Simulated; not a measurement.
All-electron atom: the iodine ion I4+ in [Kr] 4d10 5s2 6p1 (not the ground configuration).

All-electron calculation, Dirac Kohn-Sham, exchange-only LDA, spin-unpolarised, spherical densities, point nucleus; open shells are shared between the two j in proportion to 2j + 1. Program: a radial shooting solver on a logarithmic mesh with Libxc functionals.

Energy parts (eV):
part                   energy
total             -193302.165
kinetic            204958.398
electron-nucleus  -467723.385
Hartree             74065.689
exchange            -4602.867

Orbitals (lengths in bohr, moments of r in powers of bohr; <r^-3> diverges for s and p1/2):
orbital	occ.	eigenvalue (eV)	<r^4>	<r^-3>
1s1/2	2	-32973.53	2.650e-06	-
2s1/2	2	-5135.551	0.0004505	-
2p1/2	2	-4823.865	0.0002873	-
2p3/2	4	-4525.532	0.0003447	5226
3s1/2	2	-1075.498	0.01945	-
3p1/2	2	-946.4037	0.01852	-
3p3/2	4	-890.2839	0.02132	1004
3d3/2	4	-661.9562	0.01735	160.8
3d5/2	6	-650.1420	0.01813	148.7
4s1/2	2	-229.0061	0.5621	-
4p1/2	2	-183.8606	0.6988	-
4p3/2	4	-172.7761	0.8066	198.5
4d3/2	4	-99.9271	1.529	24.41
4d5/2	6	-98.1717	1.603	22.36
5s1/2	2	-60.7569	17.04	-
5p1/2	0	-48.7171	26.38	-
5p3/2	0	-46.9669	29.75	31.62
6s1/2	0	-26.3675	271.0	-
6p1/2	0.333333	-22.3887	408.0	-
6p3/2	0.666667	-21.8744	442.7	9.407

The highest occupied level is 6p3/2 at -21.874 eV. The configuration is held as typed, so some empty levels lie below it. The density falls to 0.001 e/bohr^3 at r = 4.73 bohr. Summed over all electrons, <r^2> = 41.93 bohr^2, which gives a Langevin (diamagnetic) susceptibility term of -33.2 x 10^-6 cm^3/mol.

Timing: the calculation behind this took 0.35 s on one thread of Intel Xeon Platinum 8259CL. The host was shared with other jobs.
